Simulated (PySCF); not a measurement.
## Two-component Hartree-Fock for Am⁷⁰⁺ (americium, charge +70)

Start: [Ar] 3d7; 3d3/2 filled at m_j = -3/2, -1/2, +1/2, +3/2; 3d5/2 filled at m_j = +1/2, +3/2, +5/2. Calculated with PySCF 2.14 in an even-tempered Gaussian basis (15 s from 25 bohr⁻², ratio 2.8; 13 p from 33 bohr⁻², ratio 2.8; 8 d from 33 bohr⁻², ratio 2.8; 3 f from 110 bohr⁻², ratio 3): generalised Hartree-Fock with the X2C-1e Hamiltonian and a Gaussian nucleus; one run each with spin-orbit coupling (SO) switched off, then screened by Boettger's factors.

```json
{"spinor shell": "1s1/2", "electrons": "2", "ε, spin-free (eV)": "-130961.0", "ε, screened SO (eV)": "-130860.7", "weight of nominal j (screened SO)": "1.000", "rms radius, screened SO (bohr)": "0.0145"}
{"spinor shell": "2s1/2", "electrons": "2", "ε, spin-free (eV)": "-29016.9", "ε, screened SO (eV)": "-28982.3", "weight of nominal j (screened SO)": "1.000", "rms radius, screened SO (bohr)": "0.0587"}
{"spinor shell": "2p1/2", "electrons": "2", "ε, spin-free (eV)": "-24805.5", "ε, screened SO (eV)": "-28172.8", "weight of nominal j (screened SO)": "1.000", "rms radius, screened SO (bohr)": "0.0490"}
{"spinor shell": "2p3/2", "electrons": "4", "ε, spin-free (eV)": "-24805.5", "ε, screened SO (eV)": "-23628.2", "weight of nominal j (screened SO)": "1.000", "rms radius, screened SO (bohr)": "0.0587"}
{"spinor shell": "3s1/2", "electrons": "2", "ε, spin-free (eV)": "-10805.5", "ε, screened SO (eV)": "-10795.0", "weight of nominal j (screened SO)": "1.000", "rms radius, screened SO (bohr)": "0.146"}
{"spinor shell": "3p1/2", "electrons": "2", "ε, spin-free (eV)": "-9600.4", "ε, screened SO (eV)": "-10459.3", "weight of nominal j (screened SO)": "1.000", "rms radius, screened SO (bohr)": "0.138"}
{"spinor shell": "3d3/2", "electrons": "4", "ε, spin-free (eV)": "-8694.9", "ε, screened SO (eV)": "-8826.2", "weight of nominal j (screened SO)": "0.999", "rms radius, screened SO (bohr)": "0.133"}
{"spinor shell": "3d5/2", "electrons": "3", "ε, spin-free (eV)": "-8694.9", "ε, screened SO (eV)": "-8596.8", "weight of nominal j (screened SO)": "0.999", "rms radius, screened SO (bohr)": "0.138"}
```

Task: Where does 3p3/2 lie, and what is the 3p spin-orbit splitting (screened SO)?

Result: At -9289.8 eV, 1169.5 eV above 3p1/2.

| quantity | spin-free | screened SO |
| --- | --- | --- |
| E (hartree) | -25319.36540 | -25430.28521 |
| M_J | 9/2 | 9/2 |
| ⟨J²⟩ | 24.750 | 24.750 |
| ⟨L²⟩ | 12.000 | 16.733 |
| ⟨S²⟩ | 3.750 | 2.511 |

Each row is a mean over spinors that exchange with the open shell spreads.

Breit and QED terms are absent; they matter most for the inner s and p1/2 levels.

Densities and radii are taken from the X2C orbitals without a picture-change correction, which distorts them close to the nucleus.

Without spin-orbit coupling the j labels of p, d and f shells carry no meaning; the spin-free column gives the mean over the occupied spinors of each nl shell.

Of two timed runs behind this, the shorter took 6.5 s of wall time and the longer 15 s, on one thread of Arm Neoverse N1. The hosts were shared, so the times are rough. Work shared with other runs, such as the integrals, isn't counted.
